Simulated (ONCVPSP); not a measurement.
curium (Cm), ONCV: configuration errors across variants

| Property | Result |
| --- | --- |
| Element | Cm |
| Generator | ONCVPSP 4.0.1 |
| Type | optimised norm-conserving Vanderbilt (ONCV) |
| Functional | PBEsol |
| Relativity | scalar-relativistic |
| Frozen core | [Xe] 4f14 5d10 6s2 |
| Valence charge | 16 |
| Reference configuration | 5f7 6p6 6d1 7s2 |
| Partial waves | 7s: rc 3.45 bohr, ncon 5, nbas 9, qcut 1.5 1/bohr, 2 projectors, debl 3.2 Ha; 6p: rc 1.60 bohr, ncon 5, nbas 9, qcut 5.5 1/bohr, 2 projectors, debl 3.4 Ha; 6d: rc 3.95 bohr, ncon 4, nbas 7, qcut 3.3 1/bohr, 2 projectors, debl 3.1 Ha; 5f: rc 1.60 bohr, ncon 5, nbas 10, qcut 12.8 1/bohr, 2 projectors, debl 0.3 Ha |
| Local potential | polynomial inside 1.40 bohr (lpopt 5, dvloc0 4 Ha) |
| Core correction | Teter function, fcfact 5, rcfact 1.15 |

All-electron excitation energies from the reference (eV): (1) 5f7 6p6 6d1 7s1 7.179; (2) 5f7 6p6 6d1 7s0 19.986; (3) 5f7 6p6 6d1.5 7s1.5 1.278.

A true bound ghost makes a file unfit for plane-wave use even where its test errors are small: the radial tests pick states by their node count and pass the ghost by.

Errors AE − PS in meV (a dash: test not solved or not reliable):

| change | (1) | (2) | (3) | bound ghosts | GHOST(+) flags above zero |
| --- | --- | --- | --- | --- | --- |
| base | -6.3 | -32 | +0.9 | s | s, p, d |
| core correction Teter function, fcfact 1.75, rcfact 1.65 | -6.4 | -34 | +0.6 | s | s, p, d |
| local potential polynomial inside 1.40 bohr (lpopt 5, dvloc0 -0.5 Ha) | -5.7 | -30 | +0.9 | s | s, p, d |
| core correction Teter function, fcfact 5.2, rcfact 1.15 | -6.3 | -32 | +0.9 | s | s, p, d |
| p: qcut 4.1 | -6.3 | -32 | +0.9 | s | s, p, d |
| local potential polynomial inside 1.55 bohr (lpopt 5, dvloc0 0 Ha) | -6.1 | -32 | +0.9 | s | s, d |

**Question.** Give the same row for: d: nproj 1.

**Answer.** -7.3, -36, +0.9; bound ghosts: s; GHOST(+) flags above zero: s, p.

Cost: 7 timed runs behind this took 8.4 to 9.8 s of wall time each (median 9.2 s), on one thread (processor not recorded).
